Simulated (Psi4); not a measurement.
AgF, charge +2, singlet, at a GFN2-xTB geometry of the parent state (such geometries of metal compounds can be far from the true shape) (a state made from the parent by changing its charge) (core potentials on Ag).

Psi4 was given this input:
```
memory 2 GB

molecule {
2 1
Ag   -0.00000000   -0.00000000   -0.31678464
F     0.00000000    0.00000000    1.65431980
}

set {
  basis def2-svp
}

energy('scf')
print_variables()
```

Q: What nuclear repulsion energy does HF/def2-SVP in Psi4 give?

A: 45.9079 Eh

Q: What is the computed number of basis functions (HF/def2-SVP)?

A: 45
